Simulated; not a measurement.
Vertical ionisation energy (eV) of eight boron compounds: PBE beside PBE0, computed with an electronic-structure code for isolated molecules in the bases named; differences from unrounded values. The eight are the first of their class met in an unordered collection, after screening for sound electronic states; none was chosen by its value. Functionals give these values as differences of separate SCF runs (ΔSCF), EOM-CCSD as a root; each molecule has one DFT geometry for both levels.

| molecule | basis | PBE0 | PBE | difference |
|---|---|---|---|---|
| 2-hydroxy-1,3,2-dioxaborolane (C2H5BO3), SMILES OB1OCCO1 | def2-TZVPD | 10.24 | 9.77 | -0.46 |
| C3H5BF2, SMILES C=C(F)B(C)F | def2-TZVPD | 10.25 | 10.12 | -0.13 |
| C₄H₁₀BN, SMILES CC1CB(N)C1 | def2-SVPD | 9.81 | (withheld) | (withheld) |
| C2H2BF2N, SMILES FB1C=N[C@H]1F | def2-TZVPD | 10.37 | 10.17 | -0.20 |
| C2H5BN2, SMILES NB1C=NC1 | def2-TZVPD | 9.02 | (withheld) | (withheld) |
| C₄H₇BO, SMILES B(CC#C)(C)O | def2-SVPD | 9.88 | (withheld) | (withheld) |
| C2H4BFO2, SMILES O[C@@H]1COB1F | def2-TZVPD | 10.36 | 10.01 | -0.35 |
| C₃H₆BFO, SMILES O1B(CF)CC1 | def2-SVPD | 10.49 | 10.05 | -0.45 |

Task: Fill in the missing entries. (An estimate is asked for; the answer gives what the named calculation found.)

Result: 
- C₄H₁₀BN, SMILES CC1CB(N)C1, PBE: 9.42
- C₄H₁₀BN, SMILES CC1CB(N)C1, difference: -0.39
- C2H5BN2, SMILES NB1C=NC1, PBE: 8.91
- C2H5BN2, SMILES NB1C=NC1, difference: -0.11
- C₄H₇BO, SMILES B(CC#C)(C)O, PBE: 9.55
- C₄H₇BO, SMILES B(CC#C)(C)O, difference: -0.32

PBE lies below PBE0 in 8 and above it in 0 of the eight; the mean signed difference is -0.30 and the largest -0.46 eV.
